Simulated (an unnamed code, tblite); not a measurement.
Cost and result up the ladder for SiHMe2(N(SiMe3)2) (C₈H₂₅NSi₃) (37 atoms). Total charge 0; singlet. Geometry: r2SCAN-D4/def2-SVP.

```xyz
37

Si   -0.289    0.409    1.905
H     0.737   -0.275    2.753
C    -0.147    2.262    2.197
H    -0.335    2.510    3.255
H    -0.866    2.833    1.588
H     0.864    2.617    1.938
C    -1.954   -0.217    2.523
H    -2.803    0.404    2.204
H    -1.941   -0.223    3.626
H    -2.138   -1.250    2.186
N     0.078   -0.007    0.229
Si    1.528   -0.978   -0.101
C     2.237   -0.615   -1.812
C     2.935   -0.590    1.092
C     1.105   -2.807    0.032
Si   -0.990    0.469   -1.101
C    -2.654    1.102   -0.481
C    -1.390   -1.010   -2.199
C    -0.233    1.863   -2.116
H     2.634    0.412   -1.861
H     1.536   -0.748   -2.649
H     3.084   -1.301   -1.982
H     3.077    0.497    1.214
H     3.872   -1.000    0.677
H     2.795   -1.026    2.092
H     0.338   -3.099   -0.703
H     1.991   -3.444   -0.132
H     0.709   -3.038    1.035
H    -3.252    0.307   -0.009
H    -3.221    1.463   -1.356
H    -2.580    1.944    0.225
H    -1.914   -1.784   -1.614
H    -2.062   -0.701   -3.018
H    -0.507   -1.481   -2.657
H    -0.939    2.207   -2.891
H     0.699    1.569   -2.621
H    -0.003    2.725   -1.468
```

The unnamed code on 2 threads of AMD EPYC 7R13 on a shared host and a share (18 GiB) of an NVIDIA H100 80GB HBM3; xTB runs through tblite. Times are rough, summed over both states, and most runs start from the orbitals of an earlier one. PBE0-D4/def2-TZVP serves as the yardstick here, not as an exact answer. The other state is a triplet.

The xTB rows come from tblite. Single mean-field runs in def2-TZVP are fitted with def2-universal-jkfit.

xTB has no spin-polarisation term.

| level | functions | wall time | vertical triplet (eV) | difference from PBE0-D4/def2-TZVP (eV) |
| --- | --- | --- | --- | --- |
| GFN2-xTB | 88 | - | 5.69 | -0.64 |
| GFN1-xTB | 113 | - | 6.73 | 0.41 |
| PBE0-D4/def2-TZVP (with forces) | 540 | 7.9 s | 6.32 | 0.00 |
| PBE-D4/def2-TZVP (with forces) | 540 | 9.1 s | 5.73 | -0.60 |
| r2SCAN-D4/def2-TZVP | 540 | 11 s | 6.16 | -0.16 |
